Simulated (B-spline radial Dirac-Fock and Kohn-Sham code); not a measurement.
Level of theory: Dirac-Fock (average of configuration) total-energy differences with a finite nucleus, the Breit interaction including its frequency dependence, and self-energy and vacuum-polarisation corrections; a radial B-spline solver. Free neutral atoms.

Task: Order these X-ray lines by photon energy, lowest first.
A. Hf Lβ3
B. Am Lα2
C. Am Lβ2
D. Ra Lβ3
E. Re Lγ5
F. Fr Lγ3

Result: A (9165.5 eV), E (11327.6 eV), B (14410.7 eV), D (15446.9 eV), C (17672.4 eV), F (17799.0 eV).

Values without a named source are computed, but for edge energies of neutral atoms, which are taken from tables.
